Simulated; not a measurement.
`C[CH2][Al]([F])[Cl]` + H₂O → `C[CH2][Al]([OH])[F]` + HCl at 600 K and 1 bar (formal hydrolysis of the Al–Cl bond).

Calculated with an electronic-structure code (gas phase, PBE0-D4/def2-TZVP geometries, no zero-point term in ΔE). CCSD(T)/CBS adds triple-zeta CCSD(T) − MP2 to the extrapolated MP2 energy (def2 sets, frozen cores). This one scheme is used for every species. Each species was taken in one conformer, which may not be the lowest.

```json
{"species": "`C[CH2][Al]([F])[Cl]`", "CCSD(T)/CBS energy (Eh)": "-880.86334", "H − E (kJ/mol)": "241.3", "S (J/(mol·K))": "453.0"}
{"species": "H₂O", "CCSD(T)/CBS energy (Eh)": "-76.37941", "H − E (kJ/mol)": "76.8", "S (J/(mol·K))": "212.8"}
{"species": "`C[CH2][Al]([OH])[F]`", "CCSD(T)/CBS energy (Eh)": "-496.85081", "H − E (kJ/mol)": "277.3", "S (J/(mol·K))": "454.6"}
{"species": "HCl", "CCSD(T)/CBS energy (Eh)": "-460.38127", "H − E (kJ/mol)": "35.4", "S (J/(mol·K))": "207.2"}
```

H − E and S are ideal-gas, rigid-rotor, harmonic terms from PBE0-D4/def2-TZVP, for one conformer and one mirror image of each species. 1 Eh = 2625.50 kJ/mol, R = 8.31446 J/(mol·K).

By hand: ΔE, ΔH, ΔS and ΔG.

ΔE = (-496.85081) + (-460.38127) − (-880.86334) − (-76.37941) = 0.01067 Eh = 28.0 kJ/mol. Δ(H − E) = 277.3 + 35.4 − 241.3 − 76.8 = -5.4, so ΔH = 22.6 kJ/mol. ΔS = 454.6 + 207.2 − 453.0 − 212.8 = -4.0 J/(mol·K). ΔG = 22.6 − 600 × (-4.0)/1000 = 25.0 kJ/mol.

By hand: the equilibrium constant, and the temperature at which ΔG would vanish if ΔH and ΔS stayed fixed.

log₁₀ K = −ΔG/(RT ln 10) = -2.2. ΔH and −TΔS have one sign here, so there is no such temperature. One of them is within its doubt of zero, so this could turn.

The number of gas molecules stays the same, so ΔS is small and ΔH decides. A doubt of 5 kJ/mol in ΔE shifts log₁₀ K by 0.4 here. Other conformers and mirror images would add mixing entropy, several J/(mol·K) or more a flexible species. Modes under 60 cm⁻¹, often nearly free rotors, make the harmonic entropy too high. These are equilibria of isolated gas molecules and say nothing of rates. Largest T1 diagnostic: 0.011 (customary marks: 0.02 for closed shells, 0.045 for open ones).

Wall-clock times of runs on species here (2 to 11 atoms): PBE0-D4/def2-TZVP relaxation (4 runs), 0.65 to 32 s each; PBE0-D4/def2-TZVP vibrational analysis (4 runs), 0.8 s to 1.8 min each. They ran on 2 to 4 threads of AMD EPYC 9R45 or Arm Neoverse V2 (where recorded). Some hosts were shared, and the program was a development build.
